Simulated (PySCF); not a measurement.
Isomers of C5H5F3O.

All values: CAM-B3LYP/def2-SVPD (PySCF) at GFN2-xTB geometries, gas phase, one conformer each. Core orbitals are frozen in the response; Δα² is half the sum of the squared differences of the principal polarisabilities.

Question: Rank by mean static polarisability, highest first.
A. `[CH3:1][C@:2]1([C:3]([F:4])=[C:5]([F:6])[F:7])[CH2:8][O:9]1` with C1–C2–C3–F4 -60°
B. `[CH3:1][C:2](=[O:3])/[C:4]([F:5])=[CH:6]/[CH:7]([F:8])[F:9]` with C1–C2–C4–F5 0°, C4–C6–C7–F8 120°
C. `[CH2:1]=[CH:2][C:3]([O:4][CH2:5][F:6])=[C:7]([F:8])[F:9]` with C1–C2–C3–O4 1°, C2–C3–O4–C5 -172°, C3–O4–C5–F6 65°
D. `[F:1][CH:2]([F:3])[C@@H:4]1[CH:5]=[CH:6][C@@H:7]([F:8])[O:9]1` with F1–C2–C4–C5 -76°

Answer: C (10.47 Å³), B (9.92 Å³), A (9.47 Å³), D (9.19 Å³).

Question: Rank by polarisability anisotropy Δα, highest first.
A. `[CH3:1][C@:2]1([C:3]([F:4])=[C:5]([F:6])[F:7])[CH2:8][O:9]1` with C1–C2–C3–F4 -60°
B. `[CH2:1]=[C:2]([O:3]/[CH:4]=[CH:5]/[F:6])[CH:7]([F:8])[F:9]` with C1–C2–O3–C4 17°, C2–O3–C4–C5 -164°, C1–C2–C7–F8 40°
C. `[CH2:1]=[CH:2][C:3]([O:4][CH2:5][F:6])=[C:7]([F:8])[F:9]` with C1–C2–C3–O4 1°, C2–C3–O4–C5 -172°, C3–O4–C5–F6 65°
D. `[CH3:1]/[CH:2]=[CH:3]\[C:4](=[O:5])[C:6]([F:7])([F:8])[F:9]` with C2–C3–C4–O5 -7°
E. `[F:1][CH:2]([F:3])[C@@H:4]1[CH:5]=[CH:6][C@@H:7]([F:8])[O:9]1` with F1–C2–C4–C5 -76°

Answer: C (6.24 Å³), B (5.47 Å³), D (5.10 Å³), E (3.28 Å³), A (2.79 Å³).

All values together:

```
                    SMILES  μ (D)  HOMO (eV)  LUMO (eV)  α (Å³)  Δα (Å³)
         C=C(O/C=C/F)C(F)F   1.09      -8.39       0.27   10.31     5.47
           C=CC(OCF)=C(F)F   1.94      -8.12       0.15   10.47     6.24
     C[C@]1(C(F)=C(F)F)CO1   2.38      -8.92       1.03    9.47     2.79
       CC(=O)/C(F)=C/C(F)F   3.15      -9.76      -1.37    9.92     5.14
FC(F)[C@@H]1C=C[C@@H](F)O1   1.00      -9.82       0.37    9.19     3.28
       C/C(C=O)=C/C(F)(F)F   2.70      -9.59      -1.50    9.87     5.24
     C#C[C@@H](CO)C(F)(F)F   1.98      -9.83       0.99    9.50     3.20
C=C1[C@@H](F)O[C@@H]1C(F)F   1.09      -9.85       0.18    9.41     2.65
       C/C=C\C(=O)C(F)(F)F   3.98      -9.70      -1.45    9.97     5.10
  FC[C@@H]1O[C@@H](F)C=C1F   1.36      -9.59       0.60    9.22     3.20
```

Conformers: `[CH2:1]=[C:2]([O:3]/[CH:4]=[CH:5]/[F:6])[CH:7]([F:8])[F:9]` with C1–C2–O3–C4 17°, C2–O3–C4–C5 -164°, C1–C2–C7–F8 40°; `[CH2:1]=[CH:2][C:3]([O:4][CH2:5][F:6])=[C:7]([F:8])[F:9]` with C1–C2–C3–O4 1°, C2–C3–O4–C5 -172°, C3–O4–C5–F6 65°; `[CH3:1][C@:2]1([C:3]([F:4])=[C:5]([F:6])[F:7])[CH2:8][O:9]1` with C1–C2–C3–F4 -60°; `[CH3:1][C:2](=[O:3])/[C:4]([F:5])=[CH:6]/[CH:7]([F:8])[F:9]` with C1–C2–C4–F5 0°, C4–C6–C7–F8 120°; `[F:1][CH:2]([F:3])[C@@H:4]1[CH:5]=[CH:6][C@@H:7]([F:8])[O:9]1` with F1–C2–C4–C5 -76°; `[CH3:1]/[C:2]([CH:3]=[O:4])=[CH:5]/[C:6]([F:7])([F:8])[F:9]` with C1–C2–C3–O4 0°; `[CH:1]#[C:2][C@@H:3]([CH2:4][OH:5])[C:6]([F:7])([F:8])[F:9]` with C2–C3–C4–O5 -66°, C3–C4–O5–H 61°; `[CH2:1]=[C:2]1[C@@H:3]([F:4])[O:5][C@@H:6]1[CH:7]([F:8])[F:9]` with O5–C6–C7–F8 -70°; `[CH3:1]/[CH:2]=[CH:3]\[C:4](=[O:5])[C:6]([F:7])([F:8])[F:9]` with C2–C3–C4–O5 -7°; `[F:1][CH2:2][C@@H:3]1[O:4][C@@H:5]([F:6])[CH:7]=[C:8]1[F:9]` with F1–C2–C3–O4 65°.

Run times: 10 timed runs behind this (TDDFT CAM-B3LYP/def2-SVPD; inputs of 14 atoms) took 46 s to 1.9 min of wall time each (median 82 s), on one thread of various Arm Neoverse processors (where recorded). Some hosts were shared with other jobs, which can slow a run.
